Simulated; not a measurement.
Consider the formal exchange of groups at a B–O bond: `C=COB(O)O` + `CCF` → `OB(O)F` + `C=COCC`.

Isolated molecules relaxed with PBE0-D4/def2-TZVP; ΔE leaves out vibrations. CBS: MP2 limit from def2 TZ/QZ plus the TZ coupled-cluster correction, frozen cores. Functionals use def2-TZVPP. Each species was taken in one conformer, which may not be the lowest.

```tsv
level	ΔE (kJ/mol)
r2SCAN0-D4	-35.5
B2PLYP	-33.8
```

What does CCSD(T)/CBS give? (An estimate is asked.)

Computed: -35.4 kJ/mol. The listed levels differ from it by -0.1, 1.6 kJ/mol.

Largest T1 diagnostic among the species: 0.012.

In def2-TZVPP, CCSD(T) changes the Hartree–Fock value by −10.0 kJ/mol (the triples alone add −1.8 kJ/mol) and MP2 changes it by −15.2 kJ/mol. Leaving LDA and LC-ωPBE aside and taking each functional with its dispersion term where it has one, the values, not all of them listed here, spread over 6.9 kJ/mol, from PBE-QIDH to BHLYP-D4. LDA lies −5.2 kJ/mol from PBE without D4.

CCSD(T)/CBS has its own doubt, a few kJ/mol and more with outer-core shells, so smaller differences from it don't rank the levels.

Wall-clock times of runs on species here (6 to 13 atoms): PBE0-D4/def2-TZVPP single point (4 runs), 1.2 to 2.7 s each; CCSD(T)/def2-TZVPP single point (4 runs), 9.5 s to 3.6 min each. They ran on 2 to 4 threads of Arm Neoverse V1 (where recorded). Some hosts were shared, and the program was a development build.
